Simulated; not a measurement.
Program: an electronic-structure code. Geometries: PBE0-D4/def2-TZVP. ΔE: electronic, gas phase. CCSD(T)/CBS adds triple-zeta CCSD(T) − MP2 to the extrapolated MP2 energy (def2 sets, frozen cores). This one scheme is used for every species. Functionals use def2-TZVPP. B3LYP here is the variant with VWN-RPA as its local correlation; programs differ in this. HSE06 is defined as in plane-wave codes. For Ga outer-core shells are correlated without core-valence functions, which leaves a few kJ/mol of doubt a bond. Scalar relativity is left out up to krypton. One conformer a species, not always the lowest. Close contacts that the SMILES don't draw, and that count in the energies: H···Ga 1.89 Å in `B[Si]1(C)[AlH][GaH]1`; H···Al 1.92 Å in `C[Si]1([SiH2]F)[AlH][GaH]1`.

Consider the formal exchange of groups at the Si–B bond: `B[Si]1(C)[AlH][GaH]1` + `F[SiH3]` → `C[Si]1([SiH2]F)[AlH][GaH]1` + BH₃.

`B[Si]1(C)[AlH][GaH]1`:

```xyz
12

B     1.273    0.771   -0.200
Si   -0.465    0.125    0.281
C    -0.757   -0.289    2.093
Al   -1.487    0.125   -1.825
Ga    0.835   -0.598   -1.965
H     1.774    0.911   -1.328
H     2.079    1.148    0.601
H    -1.501    0.394    2.509
H    -1.138   -1.305    2.206
H     0.168   -0.191    2.664
H    -2.881    0.282   -2.557
H     2.099   -1.372   -2.479
```

`F[SiH3]`:

```xyz
5

F     0.959    0.019   -1.230
Si   -0.025    0.000    0.032
H     0.358   -1.135    0.904
H    -1.412   -0.168   -0.461
H     0.120    1.285    0.755
```

`C[Si]1([SiH2]F)[AlH][GaH]1`:

```xyz
13

C     1.583    1.684   -0.557
Si    0.763    0.120    0.126
Si   -1.549    0.227   -0.020
F    -2.510    0.466    1.245
Al   -0.354   -2.039   -0.462
Ga    0.497   -1.484    1.806
H     1.518    2.496    0.170
H     1.112    2.002   -1.489
H     2.639    1.483   -0.751
H    -2.030    1.156   -1.074
H    -2.051   -1.140   -0.569
H    -0.743   -3.072   -1.601
H     1.125   -1.899    3.176
```

BH₃:

Cartesian coordinates in Å:
```
B 0.000 0.000 0.000
H -0.675 0.730 -0.660
H -0.392 -0.379 1.062
H 1.067 -0.351 -0.402
```

| level | ΔE (kcal/mol) | difference from CCSD(T)/CBS |
| --- | --- | --- |
| LDA (SPW92) | 13.3 | 2.2 |
| PBE-D4 | 9.7 | -1.4 |
| revPBE-D4 | 8.9 | -2.2 |
| BLYP-D4 | 10.8 | -0.3 |
| B97M-V | 8.4 | -2.7 |
| PBE0-D4 | 9.1 | -2.0 |
| B3LYP-D4 | 10.4 | -0.7 |
| r2SCANh-D4 | 9.9 | -1.2 |
| r2SCAN0-D4 | 9.6 | -1.5 |
| HSE06-D4 | 9.2 | -1.9 |
| BHLYP-D4 | 9.3 | -1.8 |
| CAM-B3LYP-D4 | 11.4 | 0.3 |
| ωB97M-V | 10.1 | -1.0 |
| B2PLYP | 12.2 | 1.1 |
| PBE-QIDH | 10.4 | -0.7 |
| PBE | 10.8 | -0.3 |
| BLYP | 12.9 | 1.8 |
| r2SCAN | 10.4 | -0.7 |
| PBE0 | 10.2 | -0.9 |
| B3LYP | 12.3 | 1.2 |
| r2SCANh | 10.3 | -0.8 |
| HSE06 | 10.2 | -0.9 |
| BHLYP | 11.6 | 0.5 |
| CAM-B3LYP | 12.6 | 1.5 |
| LC-ωPBE | 9.9 | -1.2 |
| RPA@PBE/def2-TZVPP | 12.4 | 1.3 |
| HF/def2-SVP | 11.5 | 0.4 |
| MP2/def2-SVP | 15.2 | 4.1 |
| CCSD/def2-SVP | 14.3 | 3.2 |
| CCSD(T)/def2-SVP | 14.9 | 3.8 |
| HF/def2-TZVPP | 10.1 | -1.0 |
| MP2/def2-TZVPP | 12.4 | 1.3 |
| SCS-MP2/def2-TZVPP | 12.1 | 1.0 |
| CCSD(T)/def2-TZVPP | 12.1 | 1.0 |
| HF/def2-QZVPP | 10.2 | -0.9 |
| MP2/def2-QZVPP | 11.8 | 0.7 |
| SCS-MP2/def2-QZVPP | 11.6 | 0.5 |
| HF/CBS(def2) | 10.2 | -0.9 |
| MP2/CBS(def2) | 11.3 | 0.2 |
| CCSD/CBS(def2) | 10.8 | -0.3 |
| CCSD(T)/CBS | 11.1 | 0 |

Largest T1 diagnostic among the species: 0.015.

Leaving LDA and LC-ωPBE aside and taking each functional with its dispersion term where it has one, the values spread over 3.8 kcal/mol, from B97M-V to B2PLYP. LDA lies +2.4 kcal/mol from PBE without D4. In def2-TZVPP, CCSD(T) changes the Hartree–Fock value by +2.0 kcal/mol (the triples alone add +0.3 kcal/mol) and MP2 changes it by +2.2 kcal/mol.

CCSD(T)/CBS has its own doubt, a few kJ/mol and more with outer-core shells, so smaller differences from it don't rank the levels.

Wall-clock times of runs on species here (4 to 13 atoms): HSE06-D4/def2-TZVPP single point (2 runs), 0.45 to 0.7 s each on 2 threads; PBE-D4/def2-TZVPP single point (4 runs), 0.65 to 4 s each on 2 to 4 threads, plus one NVIDIA H100 GPU for one of the runs; revPBE-D4/def2-TZVPP single point (4 runs), 0.5 to 3.4 s each on 2 to 4 threads, plus one NVIDIA H100 GPU for one of the runs; B97M-V/def2-TZVPP single point (4 runs), 1.1 to 15 s each on 2 to 4 threads, plus one NVIDIA H100 GPU for one of the runs; wB97M-V/def2-TZVPP single point (4 runs), 1.5 to 20 s each on 2 to 4 threads, plus one NVIDIA H100 GPU for one of the runs; PBE0-D4/def2-TZVP vibrational analysis (4 runs), 3.5 s to 4.4 min each on 2 to 4 threads, plus one NVIDIA H100 GPU for one of the runs. They ran on AMD EPYC 7R13 or Arm Neoverse V2 (where recorded). Some hosts and some GPUs were shared, so the times are rough. The program was a development build.
